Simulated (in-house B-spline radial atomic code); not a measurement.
A radial electron density 4πr²n(r) was computed for an atom or ion in its tabulated ground configuration with an all-electron radial atomic-structure program (B-spline basis); method: Dirac-Kohn-Sham B3LYP, spherical fractional occupations, exact exchange averaged over the configuration. Columns: r (bohr), 4πr²n(r) (electrons per bohr), bar.

```
0.000194    5.077 #
0.000248    7.272 ##
0.000317    10.25 ##
0.000405    14.26 ###
0.000517    19.58 ####
0.000661    26.64 ######
0.000844    35.77 ########
 0.00108    47.51 ##########
 0.00138    62.04 #############
 0.00176    79.36 #################
 0.00225    99.44 #####################
 0.00287    120.9 ##########################
 0.00367    142.1 ###############################
 0.00469    159.8 ##################################
 0.00599    170.6 #####################################
 0.00765    171.8 #####################################
 0.00978    163.9 ###################################
  0.0125    152.5 #################################
   0.016    148.3 ################################
  0.0204      160 ###################################
   0.026    184.8 ########################################
  0.0333    203.9 ############################################
  0.0425    196.9 ##########################################
  0.0543    173.4 #####################################
  0.0694    171.4 #####################################
  0.0886    197.5 ###########################################
   0.113    197.9 ###########################################
   0.145    153.4 #################################
   0.185    136.5 #############################
   0.236    154.7 #################################
   0.302    128.4 ############################
   0.385    74.29 ################
   0.492    56.93 ############
   0.629    55.04 ############
   0.803    41.01 #########
    1.03    25.88 ######
    1.31    15.42 ###
    1.67    7.632 ##
    2.14    3.141 #
    2.73    1.516 
    3.49   0.9494 
    4.46   0.5591 
     5.7   0.2634 
    7.28  0.09906 
     9.3   0.0281 
    11.9 0.005181 
    15.2 0.000538 
    19.4 2.655e-05
```

Problem. Which atom or ion is it?
A. Lr
B. Md
C. No
D. Lr+

Solution. A. The area under the curve, ∫4πr²n dr = ∫r·4πr²n d(ln r) on this logarithmic grid, is 103 electrons, which only this option has. The configuration is [Rn] 5f14 7s2 7p1.

The run behind this took 6.2 s (wall time) on one thread (processor not recorded).
